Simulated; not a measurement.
The numbers below are computed, except where a source is named.
Br II, configuration [Ar] 3d9 4s2 4p4 5s1 (not the ground configuration).

Level of theory: non-relativistic Kohn-Sham, PBEsol, spin-unpolarised, spherical densities, point nucleus (a radial shooting solver on a logarithmic mesh with Libxc functionals).

Energy parts (eV):
| part | energy |
|---|---|
| total | -69895.499 |
| kinetic | 69851.186 |
| electron-nucleus | -166240.910 |
| Hartree | 28885.804 |
| exchange-correlation | -2391.579 |

Orbitals (lengths in bohr, moments of r in powers of bohr; <r^-3> diverges for s and p1/2):
orbital	occ.	eigenvalue (eV)	<r^-3>	<1/r>
1s	2	-13111.99	-	34.48
2s	2	-1715.718	-	7.643
2p	6	-1550.332	1264	7.623
3s	2	-259.9548	-	2.548
3p	6	-202.0378	186.6	2.442
3d	9	-98.8602	24.48	2.209
4s	2	-37.2842	-	0.8511
4p	4	-23.8620	19.58	0.7353
4d	0	-6.6342	0.9425	0.4284
5s	1	-7.5988	-	0.2981
5p	0	-5.1458	2.274	0.2442

The highest occupied level is 5s at -7.599 eV. Summed over all electrons, <r^2> = 47.80 bohr^2, which gives a Langevin (diamagnetic) susceptibility term of -37.9 x 10^-6 cm^3/mol. The density falls to 0.001 e/bohr^3 at r = 4.67 bohr. Virial ratio -V/T = 2.00063.

Timing: the calculation behind this needed 0.1 s of wall time on one thread (processor not recorded).
